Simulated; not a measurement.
The mean radii <r> (bohr) of the occupied orbitals of an atom or ion are listed with their occupations. Calculated with a radial shooting solver on a logarithmic mesh with Libxc functionals: Dirac Kohn-Sham, PBE, spin-unpolarised, spherical densities, finite nucleus; Fermi nuclear charge, rms radius of each element as measured or else 0.836 A^(1/3) + 0.57 fm.

| orbital | occ. | <r> |
|---|---|---|
| 1s1/2 | 2 | 0.01366 |
| 2s1/2 | 2 | 0.05655 |
| 2p1/2 | 2 | 0.04577 |
| 2p3/2 | 4 | 0.05599 |
| 3s1/2 | 2 | 0.1472 |
| 3p1/2 | 2 | 0.1382 |
| 3p3/2 | 4 | 0.1566 |
| 3d3/2 | 4 | 0.1351 |
| 3d5/2 | 6 | 0.1405 |
| 4s1/2 | 2 | 0.3201 |
| 4p1/2 | 2 | 0.3183 |
| 4p3/2 | 4 | 0.3548 |
| 4d3/2 | 4 | 0.3516 |
| 4d5/2 | 6 | 0.3626 |
| 4f5/2 | 6 | 0.3521 |
| 4f7/2 | 8 | 0.3575 |
| 5s1/2 | 2 | 0.6682 |
| 5p1/2 | 2 | 0.6950 |
| 5p3/2 | 4 | 0.7740 |
| 5d3/2 | 4 | 0.8681 |
| 5d5/2 | 6 | 0.8962 |
| 6s1/2 | 2 | 1.476 |
| 6p1/2 | 2 | 1.651 |
| 6p3/2 | 4 | 1.893 |
| 7s1/2 | 2 | 4.071 |
| 5f5/2 | 1.28571 | 1.477 |
| 5f7/2 | 1.71429 | 1.534 |
| 6d3/2 | 0.4 | 3.160 |
| 6d5/2 | 0.6 | 3.388 |

Name the element and its charge. Open shells, if any, are shared by 2j + 1.

Answer. Z = 92, uranium, charge 0: U in [Rn] 5f3 6d1 7s2. The 1s radius gives Z: for a bare nucleus <r> = (2 gamma + 1)/(2Z) with gamma = sqrt(1 - (Z/c)^2), 0.01349 bohr for Z = 92, and screening makes it slightly larger (0.01366 here). The occupations add up to 92, and the charge is Z minus that.

The run behind this took 0.24 s on one thread (processor not recorded).
